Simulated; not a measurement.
Reactions of BrGaH$_{3}$N, SMILES `[NH2][GaH][Br]`.

Isolated molecules relaxed with PBE0-D4/def2-TZVP; ΔE leaves out vibrations. CCSD(T)/CBS adds triple-zeta CCSD(T) − MP2 to the extrapolated MP2 energy (def2 sets, frozen cores). This one scheme is used for every species. Double bonds are as drawn, so ΔE can hold a change between cis and trans. def2 core potentials past Kr. For Br, Ga, I outer-core shells are correlated without core-valence functions, which leaves a few kJ/mol of doubt a bond. Scalar relativity is left out up to krypton. Each species was taken in one conformer, which may not be the lowest.

**Question.** Order these by ΔE at CCSD(T)/CBS, lowest first. (Estimate.)
A. `[NH2][GaH][Br]` + `C/C=C(\N)O` → `[NH2][Ga]([NH2])[Br]` + `C/C=C/O`
B. `[NH2][GaH][Br]` + `[SiH3]OB(S)S` → `[SiH3][O][GaH][Br]` + `NB(S)S`
C. `[NH2][GaH][Br]` + `BrC(Br)I` → `[NH2][Ga]([Br])[Br]` + `BrCI`
D. `[NH2][GaH][Br]` + `CC(O)F` → `CC(F)[O][GaH][NH2]` + HBr
E. `[NH2][GaH][Br]` + `[F][Zn][BH][SiH3]` → `[NH2][GaH][BH][SiH3]` + `[F][Zn][Br]`
F. `[NH2][GaH][Br]` + `N[SiH](O)CCl` → `[NH2][GaH][CH2]Cl` + `N[SiH](O)Br`

**Answer.** C (-2.07 eV), A (-0.75 eV), B (-0.10 eV), E (+0.03 eV), F (+0.46 eV), D (+0.75 eV).

Largest T1 diagnostic: 0.016, for `[F][Zn][BH][SiH3]`.

Wall times of runs on species here: PBE0-D4/def2-TZVP vibrational analysis (16 runs), 3.5 s to 3.9 min each. They ran on 2 to 4 threads of various AMD EPYC, Arm Neoverse and Intel Xeon processors (where recorded), plus one NVIDIA H100 GPU for one of the runs. Some shared hosts and GPUs; development build.
